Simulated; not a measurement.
Reactions of `[NH2][Cd][OH]`.

Calculated with an electronic-structure code (gas phase, PBE0-D4/def2-TZVP geometries, no zero-point term in ΔE). CCSD(T)/CBS is the MP2 limit (def2-TZVPP, def2-QZVPP) plus CCSD(T) − MP2 in def2-TZVPP, frozen cores. This one scheme is used for every species. Functionals use def2-TZVPP. Elements past krypton have def2 core potentials. For Br, Cd, Ge, Se outer-core shells are correlated without core-valence functions, which leaves a few kJ/mol of doubt a bond. Scalar relativity is left out up to krypton. Each species was taken in one conformer, which may not be the lowest.

```tsv
reaction	B2PLYP (kJ/mol)	r2SCAN-D4 (kJ/mol)	PBE-D4 (kJ/mol)	ωB97M-V (kJ/mol)	CCSD(T)/CBS(def2) (kJ/mol)
`[NH2][Cd][OH]` + `CC(C)OB(N)N` → `CC(C)[O][Cd][NH2]` + `NB(N)O`	1	-1	-1	2	3
`[NH2][Cd][OH]` + H–F → `[OH][Cd][F]` + NH₃	-45	-48	-42	-47	-40
`[NH2][Cd][OH]` + `C[S][GeH3]` → `C[S][Cd][OH]` + `[NH2][GeH3]`	-41	-39	-34	-43	-42
`[NH2][Cd][OH]` + `C=C([SeH])CN` → `[NH2][Cd][NH2]` + `C=C([SeH])CO`	36	39	40	34	37
`[NH2][Cd][OH]` + HBr → `[OH][Cd][Br]` + NH₃	-150	-151	-142	-156	-155
`[NH2][Cd][OH]` + HCl → `[NH2][Cd][Cl]` + H₂O	-113	-114	-108	-120	-119
`[NH2][Cd][OH]` + H₂S → `[NH2][Cd][SH]` + H₂O	-81	-83	-82	-87	-88
```

Largest T1 diagnostic: 0.017, for `[OH][Cd][F]`.

Wall-clock times of runs on species here: PBE0-D4/def2-TZVP vibrational analysis (18 runs), 0.8 s to 3.4 min each. They ran on 2 to 4 threads of various AMD EPYC and Arm Neoverse processors (where recorded), plus one NVIDIA H100 GPU for one of the runs. Some shared hosts and GPUs; development build.
